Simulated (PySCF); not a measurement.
H₆Al₂O₂, singlet, at a GFN2-xTB geometry (such geometries of metal compounds can be far from the true shape); DF-WB97X/STO-3G in PySCF.

PySCF was given this input:
```python
from pyscf import gto, scf, dft

mol = gto.Mole()
mol.atom = '''
    Al    1.368479    0.159659    0.003086
    Al   -1.368479   -0.159659   -0.003086
    O    -0.140818    1.207089   -0.005295
    H    -0.251657    2.157200   -0.009463
    H     2.064099    0.246815    1.372003
    H     2.071565    0.235690   -1.362675
    O     0.140818   -1.207089    0.005295
    H     0.251657   -2.157200    0.009463
    H    -2.071565   -0.235690    1.362675
    H    -2.064099   -0.246815   -1.372003
'''
mol.basis = 'sto-3g'
mol.charge = 0
mol.spin = 0
mol.verbose = 4
mol.build()

mf = dft.RKS(mol)
mf.xc = 'wb97x'
mf = mf.density_fit(auxbasis='def2-universal-jkfit')
mf.kernel()
```

### Question
Write the output that PySCF gives for this input, abridged.

### Answer

```
PySCF version 2.14.0

[INPUT] verbose = 4
[INPUT] num. atoms = 10
[INPUT] num. electrons = 48
[INPUT] charge = 0
[INPUT] spin (= nelec alpha-beta = 2S) = 0
[INPUT] symmetry False subgroup None
[INPUT] Mole.unit = angstrom
[INPUT] Symbol           X                Y                Z      unit          X                Y                Z       unit  Magmom
[INPUT]  1 Al     1.368479000000   0.159659000000   0.003086000000 AA    2.586050517219   0.301711783322   0.005831694820 Bohr   0.0
[INPUT]  2 Al    -1.368479000000  -0.159659000000  -0.003086000000 AA   -2.586050517219  -0.301711783322  -0.005831694820 Bohr   0.0
[INPUT]  3 O     -0.140818000000   1.207089000000  -0.005295000000 AA   -0.266107453409   2.281067617975  -0.010006099830 Bohr   0.0
[INPUT]  4 H     -0.251657000000   2.157200000000  -0.009463000000 AA   -0.475562807330   4.076517195912  -0.017882478317 Bohr   0.0
[INPUT]  5 H      2.064099000000   0.246815000000   1.372003000000 AA    3.900581803989   0.466412753435   2.592709912082 Bohr   0.0
[INPUT]  6 H      2.071565000000   0.235690000000  -1.362675000000 AA    3.914690499235   0.445389550299  -2.575082546792 Bohr   0.0
[INPUT]  7 O      0.140818000000  -1.207089000000   0.005295000000 AA    0.266107453409  -2.281067617975   0.010006099830 Bohr   0.0
[INPUT]  8 H      0.251657000000  -2.157200000000   0.009463000000 AA    0.475562807330  -4.076517195912   0.017882478317 Bohr   0.0
[INPUT]  9 H     -2.071565000000  -0.235690000000   1.362675000000 AA   -3.914690499235  -0.445389550299   2.575082546792 Bohr   0.0
[INPUT] 10 H     -2.064099000000  -0.246815000000  -1.372003000000 AA   -3.900581803989  -0.466412753435  -2.592709912082 Bohr   0.0

nuclear repulsion = 228.029227149778
number of shells = 22
number of NR pGTOs = 102
number of NR cGTOs = 34
basis = sto-3g
ecp = {}

******** <class 'pyscf.df.df_jk.DFRKS'> ********
method = DFRKS
initial guess = minao
damping factor = 0
level_shift factor = 0
DIIS = <class 'pyscf.scf.diis.CDIIS'>
diis_start_cycle = 1
diis_space = 8
diis_damp = 0
SCF conv_tol = 1e-09
SCF conv_tol_grad = None
SCF max_cycles = 50
direct_scf = False
XC library pyscf.dft.libxc version 7.1.2
    S. Lehtola, C. Steigemann, M. J. T. Oliveira, and M. A. L. Marques,  SoftwareX 7, 1–5 (2018)
XC functionals = wb97x
    J.-D. Chai and M. Head-Gordon,  J. Chem. Phys. 128, 084106 (2008)
radial grids:
    Treutler-Ahlrichs [JCP 102, 346 (1995); DOI:10.1063/1.469408] (M4) radial grids

becke partition: Becke, JCP 88, 2547 (1988); DOI:10.1063/1.454033
pruning grids: <function nwchem_prune>
grids dens level: 3
symmetrized grids: False
atomic radii adjust function: <function treutler_atomic_radii_adjust>
small_rho_cutoff = 0
Set gradient conv threshold to 3.16228e-05
Initial guess from minao.
tot grids = 125376
******** <class 'pyscf.df.df.DF'> ********
auxbasis = def2-universal-jkfit
Create RSH-DF object <pyscf.df.df.DF object> for omega=0.3
******** <class 'pyscf.df.df.DF'> ********
auxbasis = auxmol.basis = def2-universal-jkfit
init E= -630.977551150881
  HOMO = -0.374133032135502  LUMO = 0.0672607719464045  gap/eV = 12.01094
cycle= 1 E= -630.942348129844  delta_E= 0.0352  |g|= 0.659  |ddm|= 3.33
  HOMO = -0.118758502557994  LUMO = 0.394593558429732  gap/eV = 13.96902
cycle= 2 E= -631.053450510194  delta_E= -0.111  |g|= 0.382  |ddm|= 1.33
  HOMO = -0.243603095108974  LUMO = 0.341812053669569  gap/eV = 15.92996
cycle= 3 E= -631.094896362419  delta_E= -0.0414  |g|= 0.0213  |ddm|= 0.473
  HOMO = -0.245254829050927  LUMO = 0.346200110145964  gap/eV = 16.09431
cycle= 4 E= -631.095193201503  delta_E= -0.000297  |g|= 0.00296  |ddm|= 0.0537
  HOMO = -0.245426908101075  LUMO = 0.345394361680193  gap/eV = 16.07707
cycle= 5 E= -631.095197388771  delta_E= -4.19e-06  |g|= 0.000514  |ddm|= 0.00604
  HOMO = -0.245305346384775  LUMO = 0.34548080675836  gap/eV = 16.07611
cycle= 6 E= -631.095197538179  delta_E= -1.49e-07  |g|= 4.65e-05  |ddm|= 0.00131
  HOMO = -0.245310058922554  LUMO = 0.345482189320028  gap/eV = 16.07628
cycle= 7 E= -631.095197539593  delta_E= -1.41e-09  |g|= 5.41e-06  |ddm|= 0.000126
  HOMO = -0.245309763070442  LUMO = 0.34548223311029  gap/eV = 16.07627
cycle= 8 E= -631.095197539609  delta_E= -1.6e-11  |g|= 4.87e-07  |ddm|= 1.37e-05
  HOMO = -0.245309718694256  LUMO = 0.345482260276687  gap/eV = 16.07627
Extra cycle  E= -631.095197539608  delta_E= 4.55e-13  |g|= 1.24e-07  |ddm|= 9.45e-07
converged SCF energy = -631.095197539608
```
